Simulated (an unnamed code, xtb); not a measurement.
Highest harmonic wavenumber: GFN2-xTB against PBE0-D3(BJ) for 7 alkali and alkaline-earth species (cm⁻¹; each level at its own relaxed geometries; xtb for GFN2-xTB; the unnamed code for the rest; where no basis is named, def2-TZVP; DFT functionals carry a dispersion term only where D3 is named).

| species | quantity | GFN2-xTB | PBE0-D3(BJ) | GFN2-xTB − PBE0-D3(BJ) |
|---|---|---|---|---|
| Cl2Na2, planar, 4 bonds (2 Cl with 2 neighbours, 2 Na with 2 neighbours) (D2h), singlet | highest mode | 220 | 286 | -66 |
| Mg2O2, [O]1[Mg][O][Mg]1 (D2h), singlet | highest mode | 562 | 680 | -117 |
| Cl2K2, planar, 4 bonds (2 Cl with 2 neighbours, 2 K with 2 neighbours) (D2h), singlet | highest mode | 158 | 204 | -47 |
| F2Na2, planar, 4 bonds (2 F with 2 neighbours, 2 Na with 2 neighbours) (D2h), singlet | highest mode | 365 | 396 | -31 |
| Ca2O2, planar, 4 bonds (2 Ca with 2 neighbours, 2 O with 2 neighbours) (D2h), singlet | highest mode | 400 | 634 | -234 |
| Be2Cl4, planar, 6 bonds (2 Be with 3 neighbours, 2 Cl with 1 neighbour, 2 Cl with 2 neighbours) (D2h), singlet | highest mode | 820 | 946 | -126 |
| F4Li4, three-dimensional, 12 bonds (4 F with 3 neighbours, 4 Li with 3 neighbours) (Td), singlet | highest mode | 526 | 598 | -72 |

Over these rows GFN2-xTB lies above PBE0-D3(BJ) in 0 and below it in 7. Mean signed difference -98.9 cm⁻¹ (median -71.8), mean absolute 98.9 cm⁻¹. Range: -234 (Ca2O2, planar, 4 bonds (2 Ca with 2 neighbours, 2 O with 2 neighbours) (D2h), singlet) to -31 (F2Na2, planar, 4 bonds (2 F with 2 neighbours, 2 Na with 2 neighbours) (D2h), singlet); nearest: F2Na2, planar, 4 bonds (2 F with 2 neighbours, 2 Na with 2 neighbours) (D2h), singlet.

Modes are matched by rank, not by symmetry. PBE0-D3(BJ) is itself an approximate functional, so these are differences between two approximations. How the rows were picked: each rests on the lowest structure that PBE0-D3(BJ) found for a species, here main-group singlets alone with hydrogen on one element at most, and only if it has the bonds drawn (isomer and cluster sets apart). 10 such values of this class stand on points that pass the checks (modes over 15 cm⁻¹, clear bonding, no singlet with degenerate open orbitals and, where defined, T1 under 0.022 for singlets or 0.03 for open shells and <S²> within 0.1 of the pure value); species with a large T1 in CCSD(T) are not taken. For 7 of them GFN2-xTB reaches like points (same bonds, angles within 12°, torsions within 30°, angle sums at three-coordinate atoms within 8°) that pass too; the other 3 are left out, so the spread may be understated. All of them are shown. Differences are taken before rounding.

Mg2O2, [O]1[Mg][O][Mg]1 (D2h), singlet, Ca2O2, planar, 4 bonds (2 Ca with 2 neighbours, 2 O with 2 neighbours) (D2h), singlet: The multiplicity was held at 1; other spin states were not compared, and one may lie lower.
